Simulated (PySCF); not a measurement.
BeH2S, SMILES [BeH][SH]. Heavy atoms are numbered as in [BeH:1][SH:3]. Hydrogens are named by the atom that carries them.

The structure is a stationary point at ωB97X-D3(BJ)/def2-TZVPD.

All values below come from PySCF with CAM-B3LYP/def2-TZVPD.

Mulliken values depend strongly on the basis, most of all with diffuse functions as here. Atomic charges (e), one atom of each kind:

```
atom       meta-Löwdin  IAO  Mulliken
---------  -----------  ---  --------
Be1 (BeH)         1.10    …     -0.04
H on Be1         -0.46    …      0.09
S3 (SH)          -0.74    …     -0.18
H on S3           0.10    …      0.13
```

Question: Complete the blanks. (An estimate is asked for; the answer gives what the named calculation found.)

Answer: 
- Be1 (BeH), IAO: 1.28
- H on Be1, IAO: -0.55
- S3 (SH), IAO: -0.83
- H on S3, IAO: 0.10
